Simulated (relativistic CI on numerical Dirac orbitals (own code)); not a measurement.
## Level scheme of Md⁴⁶⁺

These numbers are calculated, not measured: Dirac-Coulomb-Breit CI, KLI orbitals optimised for each configuration, QED by a radiative potential, unscaled Slater integrals (own radial code, finite nucleus).

Configurations in the expansion (outside the closed core [Ar] 3d10): 4s2 4p6 4d10 4f9, 4s2 4p6 4d9 4f10, 4s2 4p6 4d8 4f11, 4s2 4p6 4d10 4f8 5s, 4s2 4p5 4d10 4f10, 4s2 4p6 4d10 4f7 5s2, 4s2 4p6 4d10 4f8 5p, 4s2 4p6 4d10 4f8 5d, 4s 4p6 4d10 4f10, 4p6 4d10 4f11, 4s 4p5 4d10 4f11, 4p6 4d10 4f9 5s2. Levels of other configurations are missing.

```
No.     Configuration  Term     J  E (cm⁻¹)    %  Next component (%)
 41  4s2 4p6 4d10 4f9   2D°   3/2    349587   23              21 4P°
 42  4s2 4p6 4d10 4f9   2F°   5/2    350048   35              16 4G°
 43  4s2 4p6 4d10 4f9   4I°  15/2    354450   27              22 4M°
 44  4s2 4p6 4d10 4f9   2F°   7/2    356793   32              30 6F°
 45  4s2 4p6 4d10 4f9   6F°   3/2    360103   44              17 4P°
 46  4s2 4p6 4d10 4f9   6H°  13/2    361501   28              20 2I°
 47  4s2 4p6 4d10 4f9   2I°  11/2    366982   33              25 4H°
 48  4s2 4p6 4d10 4f9   4F°   5/2    369134   19              14 2F°
 49  4s2 4p6 4d10 4f9   4K°  17/2    371756   42              40 4M°
 50  4s2 4p6 4d10 4f9   4M°  19/2    375097   70              13 2M°
 51  4s2 4p6 4d10 4f9   2I°  13/2    382279   41              31 4I°
 52  4s2 4p6 4d10 4f9   4P°   1/2    382873   61              23 6F°
 53  4s2 4p6 4d10 4f9   2P°   3/2    384992   26              24 2D°
 54  4s2 4p6 4d10 4f9   6P°   7/2    390876   31              24 4F°
 55  4s2 4p6 4d10 4f9   6P°   5/2    394886   23              22 4F°
 56  4s2 4p6 4d10 4f9   4G°  11/2    396074   26              22 2H°
 57  4s2 4p6 4d10 4f9   4K°  15/2    396872   38              22 4I°
 58  4s2 4p6 4d10 4f9   2P°   1/2    398025   50              36 4D°
 59  4s2 4p6 4d10 4f9   2O°  21/2    398531   41              37 4M°
 60  4s2 4p6 4d10 4f9   2G°   7/2    400780   36              29 4F°
 61  4s2 4p6 4d10 4f9   2M°  19/2    400936   36              32 4L°
 62  4s2 4p6 4d10 4f9   4I°  13/2    401188   27              22 4H°
 63  4s2 4p6 4d10 4f9   4I°   9/2    401759   26              21 2G°
 64  4s2 4p6 4d10 4f9   6P°   3/2    411441   41              24 2D°
 65  4s2 4p6 4d10 4f9   2H°   9/2    413705   43              18 4G°
 66  4s2 4p6 4d10 4f9   4K°  11/2    416945   26              23 2H°
 67  4s2 4p6 4d10 4f9   4G°   5/2    417100   43              28 4F°
 68  4s2 4p6 4d10 4f9   4F°   9/2    418792   29              24 4I°
 69  4s2 4p6 4d10 4f9   2L°  17/2    419538   47              33 2M°
 70  4s2 4p6 4d10 4f9   4I°  11/2    423389   28              23 2H°
 71  4s2 4p6 4d10 4f9   4H°   7/2    423758   37              21 4F°
 72  4s2 4p6 4d10 4f9   2L°  15/2    426518   26              22 4K°
 73  4s2 4p6 4d10 4f9   2O°  23/2    430967  100                    
 74  4s2 4p6 4d10 4f9   4I°  11/2    447032   33              20 4H°
 75  4s2 4p6 4d10 4f9   2F°   5/2    450822   24              23 4F°
 76  4s2 4p6 4d10 4f9   2F°   7/2    451081   39              25 4G°
 77  4s2 4p6 4d10 4f9   2G°   9/2    451188   31              23 4I°
 78  4s2 4p6 4d10 4f9   4H°  13/2    452428   42              24 2I°
 79  4s2 4p6 4d10 4f9   2K°  13/2    453422   35              22 2I°
 80  4s2 4p6 4d10 4f9   2K°  15/2    453645   27              19 4K°
 81  4s2 4p6 4d10 4f9   2L°  17/2    457549   43              33 4K°
 82  4s2 4p6 4d10 4f9   2P°   3/2    457762   37              33 4F°
 83  4s2 4p6 4d10 4f9   2G°   7/2    466373   42              29 4H°
 84  4s2 4p6 4d10 4f9   2I°  11/2    466470   36              26 2H°
 85  4s2 4p6 4d10 4f9   4H°   9/2    466514   32              17 2G°
 86  4s2 4p6 4d10 4f9   4G°   7/2    472672   35              33 4D°
 87  4s2 4p6 4d10 4f9   4K°  13/2    482372   44              23 2K°
 88  4s2 4p6 4d10 4f9   4G°   5/2    483720   32              27 2F°
 89  4s2 4p6 4d10 4f9   2M°  19/2    492515   61              31 2N°
 90  4s2 4p6 4d10 4f9   4H°  13/2    493019   35              27 2K°
 91  4s2 4p6 4d10 4f9   2F°   5/2    493197   30              27 2D°
 92  4s2 4p6 4d10 4f9   2I°  11/2    494352   31              30 2H°
 93  4s2 4p6 4d10 4f9   2M°  17/2    498083   57              22 4K°
 94  4s2 4p6 4d10 4f9   2H°   9/2    499691   62              11 2G°
 95  4s2 4p6 4d10 4f9   2F°   7/2    502651   25              24 4D°
 96  4s2 4p6 4d10 4f9   4P°   1/2    504978   39              29 2P°
 97  4s2 4p6 4d10 4f9   2F°   5/2    509936   44              29 4F°
 98  4s2 4p6 4d10 4f9   4D°   3/2    513625   37              34 4F°
 99  4s2 4p6 4d10 4f9   4H°   9/2    515590   36              20 2G°
100  4s2 4p6 4d10 4f9   4D°   1/2    516137   42              31 4P°
101  4s2 4p6 4d10 4f9   2K°  15/2    519383   56              19 2L°
102  4s2 4p6 4d10 4f9   4G°   9/2    523715   42              25 6H°
103  4s2 4p6 4d10 4f9   2H°  11/2    526132   41              23 2I°
104  4s2 4p6 4d10 4f9   2G°   7/2    529094   24              18 4D°
105  4s2 4p6 4d10 4f9   4D°   3/2    530779   50              29 2D°
106  4s2 4p6 4d10 4f9   2G°   9/2    531987   26              24 2H°
107  4s2 4p6 4d10 4f9   6F°   5/2    534878   26              26 4F°
108  4s2 4p6 4d10 4f9   2F°   7/2    542084   22              16 2G°
109  4s2 4p6 4d10 4f9   4I°  15/2    545528   38              28 4M°
110  4s2 4p6 4d10 4f9   6H°   5/2    550488   24              20 2F°
```

Energies count from the lowest computed level; ° marks odd parity.

The mean weight of the leading LS term, summed over parents, in these 70 levels is 37 %, and that of the leading jj configuration (from the same eigenvectors) 83 %, so jj coupling describes them better and the LS labels are nominal.

At this charge energies of transitions that change n are usually good to better than 1 %, and those within a shell (Δn = 0) to a few per cent.

LS names give the leading component of a level, which can be under half, so a name can repeat, a term be missing and a line seem to break the LS rules.

Cost: the run behind this took 13 s of wall time on one thread (processor not recorded).
